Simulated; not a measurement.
Reactions of C₂H₆OSi (`O=CC[SiH3]`).

Program: an electronic-structure code. Geometries: PBE0-D4/def2-TZVP. ΔE: electronic, gas phase. CBS: MP2 limit from def2 TZ/QZ plus the TZ coupled-cluster correction, frozen cores. This one scheme is used for every species. Functionals use def2-TZVPP. One conformer a species, not always the lowest.

| reaction | r2SCAN-D4 (kJ/mol) | CCSD(T)/CBS(def2) (kJ/mol) |
| --- | --- | --- |
| `O=CC[SiH3]` + `[SiH3][NH][AlH][Cl]` → `[SiH3][N]([SiH3])[AlH][Cl]` + `CC=O` | -60 | -62 |
| `O=CC[SiH3]` + `CBO` → `CBOC=O` + `C[SiH3]` | -23 | -13 |
| `O=CC[SiH3]` + `NC(N)O` → `NC(O)N[SiH3]` + `CC=O` | -52 | -52 |
| `O=CC[SiH3]` + `CC(F)Cl` → `FC([SiH3])Cl` + `CCC=O` | 44 | 42 |
| `O=CC[SiH3]` + `C=C[SiH](F)F` → `F[SiH](F)/C=C\[SiH3]` + `CC=O` | 3 | 5 |
| `O=CC[SiH3]` + `C=C(O)OC=S` → `C=C([SiH3])OC=S` + `O=CCO` | 40 | 29 |
| `O=CC[SiH3]` + `O[SiH](F)[SiH3]` → `F[SiH]([SiH3])O[SiH3]` + `CC=O` | -107 | -109 |
| `O=CC[SiH3]` + `[AlH2][NH][SiH3]` → `O=C[N]([AlH2])[SiH3]` + `C[SiH3]` | -55 | -45 |
| `O=CC[SiH3]` + `N=C(O)F` → `N=C(F)O[SiH3]` + `CC=O` | -68 | -71 |
| `O=CC[SiH3]` + H₂S → `O=CCS` + SiH₄ | 47 | 50 |

Largest T1 diagnostic: 0.016, for `C=C([SiH3])OC=S`.

Wall-clock times of runs on species here: PBE0-D4/def2-TZVP vibrational analysis (22 runs), 2.9 s to 5 min each. They ran on 2 to 4 threads of various AMD EPYC, Arm Neoverse and Intel Xeon processors (where recorded), plus one NVIDIA H100 GPU for one of the runs. Some shared hosts and GPUs; development build.
